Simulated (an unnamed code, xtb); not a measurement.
Breaking the Zn1–H2 bond in FHZn (SMILES [F][ZnH]) (multiplicity 1 held, fragments rigid). Energies count from the point at 1.505 Å.
Geometry at that point (charge 0, multiplicity 1):
```xyz
3

Zn     0.00000     0.00000    -0.35812
H      0.00000     0.00000    -1.86358
F      0.00000     0.00000     1.40080
```

```json
[
 {"level": "GFN2-xTB", "energy at R = 4.817 Å (kJ/mol)": "367.6", "cost": "-"},
 {"level": "R-HF/def2-SVP", "energy at R = 4.817 Å (kJ/mol)": "632.6", "cost": "-"},
 {"level": "U-HF/def2-SVP", "energy at R = 4.817 Å (kJ/mol)": "245.8", "cost": "-"},
 {"level": "R-MP2/def2-SVP", "energy at R = 4.817 Å (kJ/mol)": "468.1", "cost": "-"},
 {"level": "U-MP2/def2-SVP", "energy at R = 4.817 Å (kJ/mol)": "316.6", "cost": "-"},
 {"level": "R-SCS-MP2/def2-SVP", "energy at R = 4.817 Å (kJ/mol)": "428.9", "cost": "-"},
 {"level": "U-SCS-MP2/def2-SVP", "energy at R = 4.817 Å (kJ/mol)": "324.2", "cost": "-"},
 {"level": "R-CCSD/def2-SVP", "energy at R = 4.817 Å (kJ/mol)": "351.4", "cost": "-"},
 {"level": "U-CCSD/def2-SVP", "energy at R = 4.817 Å (kJ/mol)": "326.7", "cost": "-"},
 {"level": "R-CCSD(T)/def2-SVP", "energy at R = 4.817 Å (kJ/mol)": "303.5", "cost": "-"},
 {"level": "U-CCSD(T)/def2-SVP", "energy at R = 4.817 Å (kJ/mol)": "328.1", "cost": "-"},
 {"level": "R-CCSDT/def2-SVP", "energy at R = 4.817 Å (kJ/mol)": "329.9", "cost": "-"},
 {"level": "R-CCSDT(Q)/def2-SVP", "energy at R = 4.817 Å (kJ/mol)": "321.7", "cost": "-"},
 {"level": "CASSCF(2,2)/def2-SVP", "energy at R = 4.817 Å (kJ/mol)": "286.2", "cost": "-"},
 {"level": "SC-NEVPT2 on CASSCF(2,2)/def2-SVP", "energy at R = 4.817 Å (kJ/mol)": "313.5", "cost": "×1"},
 {"level": "FIC-NEVPT4(SD) on CASSCF(2,2)/def2-SVP", "energy at R = 4.817 Å (kJ/mol)": "325.2", "cost": "×1"},
 {"level": "FIC-MRCISD on CASSCF(2,2)/def2-SVP", "energy at R = 4.817 Å (kJ/mol)": "321.3", "cost": "-"},
 {"level": "FIC-MRCISD+Q on CASSCF(2,2)/def2-SVP", "energy at R = 4.817 Å (kJ/mol)": "327.9", "cost": "×1"}
]
```

The rows run from 245.8 (U-HF/def2-SVP) to 632.6 kJ/mol (R-HF/def2-SVP). In def2-SVP the value moves U-HF 245.8, U-MP2 316.6, U-CCSD 326.7, U-CCSD(T) 328.1, a shift of 82.3 from U-HF to U-CCSD(T). At this stretched bond R-CCSD (351.4) ends too high and R-CCSD(T) (303.5) falls too low, beside 328.1 from U-CCSD(T) and 327.9 from FIC-MRCISD+Q: this is a failure of coupled cluster on a closed-shell reference, not the bond's true energy.

R- and RO- levels are restricted; in cc, def2 and unpolarised 6-31G sets they are followed outwards from rest. Unrestricted levels (U-) break spin symmetry where that is lower. Active spaces are followed from a long bond inwards. Levels need not reach the same state.

Cores are frozen in the correlated methods.

Doubts at one or more of the structures used: a restricted determinant that unrestricted orbitals would lower (R-HF/def2-SVP, R-MP2/def2-SVP, R-SCS-MP2/def2-SVP, R-CCSD/def2-SVP, R-CCSD(T)/def2-SVP, R-CCSDT/def2-SVP, R-CCSDT(Q)/def2-SVP); a spin-contaminated determinant (U-HF/def2-SVP, U-MP2/def2-SVP, U-SCS-MP2/def2-SVP, U-CCSD/def2-SVP, U-CCSD(T)/def2-SVP); other coupled-cluster roots lie near (R-CCSD/def2-SVP, R-CCSD(T)/def2-SVP, R-CCSDT/def2-SVP, R-CCSDT(Q)/def2-SVP); T1 above 0.05 (R-CCSD/def2-SVP, R-CCSD(T)/def2-SVP, R-CCSDT/def2-SVP, R-CCSDT(Q)/def2-SVP).

The values were computed with the unnamed code (Gaussian basis) for Hartree–Fock, density functionals and correlated methods; xtb for the GFN methods. Each number belongs to the level named beside it. The GFN methods have no spin term and hold the electronic entropy of 300 K.

Costs are rough ratios of core time to SC-NEVPT2 on CASSCF(2,2)/def2-SVP (about 1.5 s over the structures, on one shared machine); a dash marks a level with no comparable run of its own.

The unnamed code is a quantum-chemistry and plane-wave program.
